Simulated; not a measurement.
Consider the ligand exchange at the Si–C bond: `F[SiH](Cl)C#C[SiH2]Cl` + `N[SiH2]F` → `F[SiH2]N[SiH2]Cl` + `C#C[SiH](F)Cl`.

Isolated molecules relaxed with PBE0-D4/def2-TZVP; ΔE leaves out vibrations. CCSD(T)/CBS adds triple-zeta CCSD(T) − MP2 to the extrapolated MP2 energy (def2 sets, frozen cores). This one scheme is used for every species. DFT in def2-TZVPP. B3LYP here is the variant with VWN-RPA as its local correlation; programs differ in this. HSE06 is defined as in plane-wave codes. One conformer a species, not always the lowest.

```json
{"level": "B3LYP-D4", "ΔE (kJ/mol)": "-30.9"}
{"level": "r2SCANh-D4", "ΔE (kJ/mol)": "-29.9"}
{"level": "HSE06-D4", "ΔE (kJ/mol)": "-28.3"}
{"level": "revPBE", "ΔE (kJ/mol)": "-19.8"}
{"level": "r2SCAN", "ΔE (kJ/mol)": "-28.5"}
{"level": "r2SCAN0", "ΔE (kJ/mol)": "-30.9"}
{"level": "CAM-B3LYP", "ΔE (kJ/mol)": "-31.2"}
{"level": "HF/def2-TZVPP", "ΔE (kJ/mol)": "-34.6"}
```

Q: What does CCSD(T)/CBS give? (Best estimate.)

A: the program gave: -32.8 kJ/mol. The listed levels differ from it by 1.9, 2.9, 4.5, 13.0, 4.3, 1.9, 1.6, -1.8 kJ/mol.

Largest T1 diagnostic among the species: 0.012.

The D4 term adds −4.2 kJ/mol with B3LYP and −2.2 kJ/mol with PBE0; it sums over pairs of atoms, weighted by their polarisabilities, and B3LYP, whose exchange is more repulsive, gets the larger term. From BLYP to BHLYP (50 % exact exchange), in def2-TZVPP and without D4, ΔE moves by −8.2 kJ/mol.

CCSD(T)/CBS has its own doubt, a few kJ/mol and more with outer-core shells, so smaller differences from it don't rank the levels.

Wall times of runs on species here (7 to 10 atoms): HSE06-D4/def2-TZVPP single point (3 runs), 2 to 3.3 s each on 2 to 4 threads; PBE0-D4/def2-TZVP vibrational analysis (4 runs), 43 s to 1.9 min each on 2 to 4 threads, plus one NVIDIA H100 GPU for one of the runs. The processor wasn't recorded. Some GPUs were shared, and the program was a development build.
